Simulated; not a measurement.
Computed with an electronic-structure code on PBE0-D4/def2-TZVP structures; ΔE is electronic, products minus reactants. CCSD(T)/CBS is the MP2 limit (def2-TZVPP, def2-QZVPP) plus CCSD(T) − MP2 in def2-TZVPP, frozen cores. This one scheme is used for every species. DFT in def2-TZVPP. Each species was taken in one conformer, which may not be the lowest. Close contacts that the SMILES don't draw, and that count in the energies: S···Al 2.50 Å in `N[SiH2][AlH][SiH2]S`.

`[CH3][AlH][SiH2]S` + `N[SiH2][AlH2]` → `N[SiH2][AlH][SiH2]S` + `[CH3][AlH2]`  (redistribution)

| level | ΔE (eV) |
| --- | --- |
| ωB97M-V | -0.28 |
| r2SCAN | -0.30 |

(1) What does CCSD(T)/CBS give? (Best estimate.)

Largest T1 diagnostic among the species: 0.013.

Answers

(1) Computed: -0.21 eV. The listed levels differ from it by -0.07, -0.09 eV.

In def2-TZVPP, CCSD(T) changes the Hartree–Fock value by −0.32 eV (the triples alone add −0.06 eV) and MP2 changes it by −0.36 eV. The D4 term adds −0.09 eV with B3LYP and −0.05 eV with PBE0; it sums over pairs of atoms, weighted by their polarisabilities, and B3LYP, whose exchange is more repulsive, gets the larger term.

B3LYP here is the variant with VWN-RPA as its local correlation; programs differ in this.

CCSD(T)/CBS has its own doubt, a few kJ/mol and more with outer-core shells, so smaller differences from it don't rank the levels.

Wall-clock times of runs on species here (7 to 13 atoms): PBE0-D4/def2-TZVPP single point (4 runs), 1.2 to 3.2 s each on 2 to 4 threads; CCSD(T)/def2-QZVPP single point, 6.2 min on 2 threads. They ran on various AMD EPYC and Arm Neoverse processors (where recorded). Some hosts were shared, so the times are rough. The program was a development build.
